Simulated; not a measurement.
All-electron atom: the astatine ion At4+ in [Hg] 6p1.

Calculated with a radial shooting solver on a logarithmic mesh with Libxc functionals: Dirac Kohn-Sham, LDA (Slater exchange, Perdew-Wang correlation), spin-unpolarised, spherical densities, point nucleus; open shells fill j = l - 1/2 first.

Energy parts (hartree):
total: -22912.1669
kinetic: 27055.9452
electron-nucleus: -58196.8259
Hartree: 8630.9373
exchange-correlation: -402.2235

Orbitals (lengths in bohr, moments of r in powers of bohr; <r^-3> diverges for s and p1/2; r(90%) holds 90 % of the orbital's charge):
| orbital | occ. | eigenvalue (hartree) | <r^-3> | r(90%) | small-component weight |
|---|---|---|---|---|---|
| 1s1/2 | 2 | -3517.918 | - | 0.0281 | 1.06e-01 |
| 2s1/2 | 2 | -638.4685 | - | 0.100 | 2.46e-02 |
| 2p1/2 | 2 | -614.1237 | - | 0.0872 | 2.47e-02 |
| 2p3/2 | 4 | -518.6461 | 26550 | 0.0995 | 2.15e-02 |
| 3s1/2 | 2 | -156.9073 | - | 0.244 | 8.34e-03 |
| 3p1/2 | 2 | -145.8781 | - | 0.235 | 8.29e-03 |
| 3p3/2 | 4 | -124.3577 | 6362 | 0.259 | 7.35e-03 |
| 3d3/2 | 4 | -106.3814 | 1123 | 0.233 | 7.24e-03 |
| 3d5/2 | 6 | -101.8541 | 901.2 | 0.240 | 7.00e-03 |
| 4s1/2 | 2 | -38.10111 | - | 0.521 | 2.92e-03 |
| 4p1/2 | 2 | -33.26692 | - | 0.528 | 2.83e-03 |
| 4p3/2 | 4 | -27.88247 | 1600 | 0.577 | 2.46e-03 |
| 4d3/2 | 4 | -20.04249 | 259.2 | 0.595 | 2.26e-03 |
| 4d5/2 | 6 | -19.03854 | 202.9 | 0.611 | 2.17e-03 |
| 4f5/2 | 6 | -8.80992 | 46.57 | 0.653 | 1.81e-03 |
| 4f7/2 | 8 | -8.57099 | 43.98 | 0.662 | 1.78e-03 |
| 5s1/2 | 2 | -8.37171 | - | 1.12 | 8.43e-04 |
| 5p1/2 | 2 | -6.63813 | - | 1.19 | 7.54e-04 |
| 5p3/2 | 4 | -5.52909 | 326.2 | 1.32 | 6.35e-04 |
| 5d3/2 | 4 | -3.05969 | 38.93 | 1.61 | 4.50e-04 |
| 5d5/2 | 6 | -2.91210 | 29.90 | 1.67 | 4.25e-04 |
| 6s1/2 | 2 | -2.12787 | - | 2.57 | 1.81e-04 |
| 6p1/2 | 1 | -1.67639 | - | 2.90 | 1.44e-04 |
| 6p3/2 | 0 | -1.50308 | 51.69 | 3.16 | 1.24e-04 |

The highest occupied level is 6p1/2 at -45.617 eV. For comparison, the ionisation energy in NIST's Atomic Spectra Database is 50.390 eV (semi-empirical). In exact Kohn-Sham theory the highest level is minus the ionisation energy, but local and semilocal functionals leave it too shallow, through self-interaction and a potential that decays too fast; potentials with the right tail come closer.

Beside tabulated values, note that spin-unpolarised runs miss the spin-polarisation part of the exchange energy of open shells.

Time and hardware: the calculation behind this needed 0.2 s of wall time on one thread (processor not recorded).
